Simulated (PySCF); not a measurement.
CH4N2OSi, SMILES N[SiH2]N=C=O. Heavy atoms are numbered as in [NH2:1][SiH2:2][N:3]=[C:4]=[O:5]. Hydrogens are named by the atom that carries them.

The structure is a stationary point at PBE0-D3(BJ)/def2-SVP. Other conformers were not sampled.

These are PBE/def2-TZVP in PySCF values and carry that method's errors.

ESP charges are fitted to the potential on shells at 1.4 to 2.0 van der Waals radii. Atomic charges (e), one atom of each kind:

```csv
atom,Löwdin,ESP fit,meta-Löwdin,Mulliken,IAO
N1 (NH2),-0.25,-1.04,-0.71,-0.56,-0.84
Si2 (SiH2),0.10,0.71,0.81,0.29,0.98
N3,0.07,-0.54,-0.49,-0.13,-0.57
C4,-0.38,[?],0.44,0.17,0.48
O5,0.19,[?],-0.34,-0.19,-0.35
H on N1,0.16,0.42,0.24,0.23,0.28
H on Si2,-0.03,[?],-0.10,-0.03,-0.13
```

Task: What belongs in the gaps? (The exact figures need the calculation; the answer reports its results.)

Result: 
- C4, ESP fit: 0.61
- O5, ESP fit: -0.37
- H on Si2, ESP fit: -0.09

Computed Mayer and Wiberg (Löwdin basis) orders of the bonds:
```json
[
 {"bond": "N1–Si2", "Mayer": "1.28", "Wiberg": "1.60"},
 {"bond": "Si2–N3", "Mayer": "1.04", "Wiberg": "1.30"},
 {"bond": "N3–C4", "Mayer": "2.06", "Wiberg": "2.50"},
 {"bond": "C4–O5", "Mayer": "2.11", "Wiberg": "2.83"}
]
```
